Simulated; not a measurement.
Reactions of `BB(C)F`.

Computed with an electronic-structure code on PBE0-D4/def2-TZVP structures; ΔE is electronic, products minus reactants. CCSD(T)/CBS is the MP2 limit (def2-TZVPP, def2-QZVPP) plus CCSD(T) − MP2 in def2-TZVPP, frozen cores. This one scheme is used for every species. def2 core potentials past Kr. For Ge, In outer-core shells are correlated without core-valence functions, which leaves a few kJ/mol of doubt a bond. Scalar relativity is left out up to krypton. Each species was taken in one conformer, which may not be the lowest.

```json
{"reaction": "`BB(C)F` + `F[SiH3]` → `BB(C)[SiH2]F` + H–F", "CCSD/CBS(def2) (kJ/mol)": "144"}
{"reaction": "`BB(C)F` + `BF` → `BB(F)BF` + CH₄", "CCSD/CBS(def2) (kJ/mol)": "44"}
{"reaction": "`BB(C)F` + `FB[O][InH2]` → `BB(F)BF` + `C[O][InH2]`", "CCSD/CBS(def2) (kJ/mol)": "330"}
{"reaction": "`BB(C)F` + HCl → `BB(C)Cl` + H–F", "CCSD/CBS(def2) (kJ/mol)": "36"}
{"reaction": "`BB(C)F` + `C=N` → `C=NB(C)F` + BH₃", "CCSD/CBS(def2) (kJ/mol)": "-100"}
{"reaction": "`BB(C)F` + `Cl[CH2][GeH3]` → `C[B](F)[GeH3]` + `BCCl`", "CCSD/CBS(def2) (kJ/mol)": "-34"}
{"reaction": "`BB(C)F` + `CC(C)[O][Zn][Cl]` → `BB(C)Cl` + `CC(C)[O][Zn][F]`", "CCSD/CBS(def2) (kJ/mol)": "103"}
{"reaction": "`BB(C)F` + `CN([SiH3])[SiH2]F` → `BN(C)[SiH3]` + `CB(F)[SiH2]F`", "CCSD/CBS(def2) (kJ/mol)": "-59"}
{"reaction": "`BB(C)F` + `C#CC[SiH3]` → `BB(C)C[SiH3]` + `C#CF`", "CCSD/CBS(def2) (kJ/mol)": "241"}
{"reaction": "`BB(C)F` + `FB(S)O[SiH3]` → `BOB(F)S` + `CB(F)[SiH3]`", "CCSD/CBS(def2) (kJ/mol)": "-23"}
```

(1) Give the CCSD(T)/CBS values in the same order. (An estimate is asked.)

Largest T1 diagnostic: 0.017, for `C[O][InH2]`.

Results:

(1) The program gave: 139, 43, 330, 32, -101, -34, 100, -62, 238, -27 kJ/mol.

Wall-clock times of runs on species here (2 to 15 atoms): PBE0-D4/def2-TZVPP single point (28 runs), 0.15 to 11 s each on 2 to 4 threads, plus one NVIDIA H100 GPU for 2 of the runs; PBE0-D4/def2-TZVP vibrational analysis (23 runs), 1.2 s to 5.4 min each on 2 to 4 threads, plus one NVIDIA H100 GPU for one of the runs. They ran on various AMD EPYC, Arm Neoverse and Intel Xeon processors (where recorded). Some hosts and some GPUs were shared, so the times are rough. The program was a development build.
